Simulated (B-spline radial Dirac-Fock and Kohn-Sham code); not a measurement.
# Core-level shifts of uranium with charge state

Model: multi-electron Dirac-Fock with separately optimised hole states, Breit and Lamb-shift corrections added in first order. Program: a radial B-spline solver. Each ion is free and in its tabulated ground configuration. No correlation.

Reference: U⁵¹⁺, [Kr] 4d5, with K (1s) 118247.5 eV, L1 (2s) 24413.1 eV, L2 (2p1/2) 23600.4 eV, M1 (3s) 8122.1 eV, N1 (4s) 3700.3 eV. Shifts from it, in eV (a dash: the subshell is empty, belongs to an open shell averaged over j, or its hole state is left out as unreliable):

```
 ion      configuration   K (1s)  L1 (2s)  L2 (2p1/2)  M1 (3s)  N1 (4s)
U⁵²⁺           [Kr] 4d4   +105.2   +103.3      +104.2    +92.7    +74.1
U⁵³⁺           [Kr] 4d3   +211.5   +207.8      +209.5   +186.3   +148.7
U⁵⁴⁺           [Kr] 4d2   +319.1   +313.3      +316.0   +280.7   +223.9
U⁵⁵⁺           [Kr] 4d1   +428.0   +420.1      +423.6   +376.0   +299.7
U⁵⁶⁺  [Ar] 3d10 4s2 4p6   +538.0   +527.9      +532.4   +472.2   +376.0
U⁵⁷⁺  [Ar] 3d10 4s2 4p5   +658.5   +636.6      +642.8   +567.7   +447.7
U⁵⁸⁺  [Ar] 3d10 4s2 4p4   +780.2   +746.2      +754.0   +663.9   +519.7
U⁵⁹⁺  [Ar] 3d10 4s2 4p3   +903.0   +856.7           –   +760.7   +592.3
U⁶⁰⁺  [Ar] 3d10 4s2 4p2  +1027.0   +968.2      +979.3   +858.2   +665.2
U⁶¹⁺  [Ar] 3d10 4s2 4p1        ?        ?           ?        ?        ?
```

Question: Give the missing shifts for U⁶¹⁺.

Answer: K (1s) +1152.1, L1 (2s) +1080.5, L2 (2p1/2) +1093.4, M1 (3s) +956.4, N1 (4s) +738.6 (eV).

Values without a named source are computed, but for edge energies of neutral atoms, which are taken from tables.
